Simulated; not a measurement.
Species: diphosphane, P$_{2}$H$_{4}$, in the anti conformer (lone pairs on opposite sides of the P–P bond, not gauche), charge 0, multiplicity 1. 
Coordinates optimised at B3LYP-D3(BJ)/def2-TZVP:
```xyz
6

P     -1.0203    -0.4713    -0.0535
P      1.0203     0.4711     0.0549
H     -1.5176     0.2567     1.0604
H     -1.5148     0.4895    -0.9757
H      1.5219    -0.4987     0.9637
H      1.5105    -0.2449    -1.0699
```

PBE beside other levels, property by property. Cores are frozen in the correlated levels unless marked. Open shells are spin-unrestricted. No spin-orbit coupling. Non-relativistic. CBS marks a two-point X^-3 extrapolation of the correlation energy; Hartree-Fock from the larger set. The bracket is a focal-point correction in the basis named. Atomisation energies are electronic, to ground-state atoms; the column to compare with has the core term from cc-pwCVTZ added, other frozen-core levels have none. Vertical energies are electronic, to the SCF solution reached for that spin. The coupled-cluster column is a level with limits of its own: (a) RI-MP2/CBS(aug-cc-pV(T+d)Z,aug-cc-pV(Q+d)Z)+[CCSD(T)-MP2]/aug-cc-pV(T+d)Z; (b) CCSD(T)/CBS(cc-pV(T+d)Z,cc-pV(Q+d)Z).

```csv
property,PBE/def2-TZVPD,r2SCAN-D4/def2-TZVPD (unnamed code + dftd4),PBE0/def2-TZVPD,B2PLYP/def2-TZVPD,coupled cluster
atomisation energy (kcal/mol),370.6,369.1,365.6,363.5,371.1 (b)
vertical ionisation energy to the doublet (eV),8.92,8.96,9.03,9.03,9.28 (a)
vertical triplet-singlet gap (eV),4.06,4.08,4.18,4.34,4.45 (a)
```

As the rows show:
- atomisation energy: PBE lies 0.5 kcal/mol below coupled cluster.
- vertical ionisation energy to the doublet: PBE lies 0.36 eV below coupled cluster.
- vertical triplet-singlet gap: PBE lies 0.39 eV below coupled cluster.
